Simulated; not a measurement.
Input (PBE0/def2-SVP):

Input:
```yaml
crystal:
  periodic: [false, false, false]
  atoms:
    - {symbol: Si, position_ang: [1.35693360, -0.00146745, -0.04150920]}
    - {symbol: Si, position_ang: [-1.05179259, 0.00113746, 0.03217480]}
    - {symbol: H, position_ang: [-1.43164850, 1.40291342, -0.25629229]}
    - {symbol: H, position_ang: [-1.38277417, -0.43938540, 1.40653663]}
    - {symbol: H, position_ang: [-1.45755147, -0.95890811, -1.01956274]}
basis:
  gaussian:
    orbitals: def2-SVP
hamiltonian:
  xc: {name: PBE0}
total_charge: 1
```

End of the output:

```
WARN dft: RAYON_NUM_THREADS=1 ignored (pool sized by the plan → 1); use --threads N
Functional definition: PBE0
integrals: 0.01 GiB planned
488 factors; integrals over basis functions are off by at most 1.2e-3 eV
mean field: 0.12 GiB planned
mean field evaluation 1: about -15779.2143 eV, gradient 2.1e1 eV
mean field evaluation 2: about -15776.4738 eV, gradient 3.2e1 eV
mean field evaluation 4: about -15781.5894 eV, gradient 1.3e0 eV
mean field evaluation 8: about -15781.5973 eV, gradient 2.3e-3 eV
mean field -15781.59732910 eV, -579.9630046934 hartree, gradient 9.6e-6 eV, S^2 0.000000; 0 other end points of the search recorded, 0 dependent functions left out
reference -15781.59735145 eV, -579.9630055149 hartree; 15, 15 occupied and 36, 36 virtual orbitals, 488 factors
Total energy: -15781.59735145 eV, -579.9630055149 hartree
```
